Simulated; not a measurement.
Reactions of `C=C(F)BO`.

Program: an electronic-structure code. Geometries: PBE0-D4/def2-TZVP. ΔE: electronic, gas phase. CCSD(T)/CBS adds triple-zeta CCSD(T) − MP2 to the extrapolated MP2 energy (def2 sets, frozen cores). This one scheme is used for every species, atoms too. Open shells (•) are unrestricted, without spin–orbit coupling. Spin–orbit coupling would lower the free atoms: a little for B, C, F, O. Each species was taken in one conformer, which may not be the lowest.

Question: Order these by ΔE at CCSD(T)/CBS, lowest first. (Estimate.)
A. `C=C(F)BO` + `O[SiH2][SiH3]` → `OBO[SiH2][SiH3]` + `C=CF`
B. `C=C(F)BO` + `CC(C)C` → `CC(C)BO` + `C=C(C)F`
C. `C=C(F)BO` + CH₄ → `C=C(F)BC` + H₂O
D. `C=C(F)BO` → `CC1(F)BO1`
E. `C=C(F)BO` + BH₃ → `BC(=C)BO` + H–F
F. `C=C(F)BO` → B• + 2 C• + F• + 4 H• + O•
G. `C=C(F)BO` + H₂S → `C=C(F)BS` + H₂O
H. `C=C(F)BO` + `OBF` → `OBOBF` + `C=CF`

Answer: A (-111.3 kJ/mol), E (-97.1 kJ/mol), H (-80.1 kJ/mol), B (+17.5 kJ/mol), G (+48.5 kJ/mol), D (+101.1 kJ/mol), C (+143.3 kJ/mol), F (+3767.2 kJ/mol).

Largest T1 diagnostic: 0.015, for `CC1(F)BO1`.

Wall times of runs on species here: PBE0-D4/def2-TZVP vibrational analysis (18 runs), 0.8 s to 3.2 min each. They ran on 2 to 4 threads of various AMD EPYC, Arm Neoverse and Intel Xeon processors (where recorded). Some shared hosts; development build.
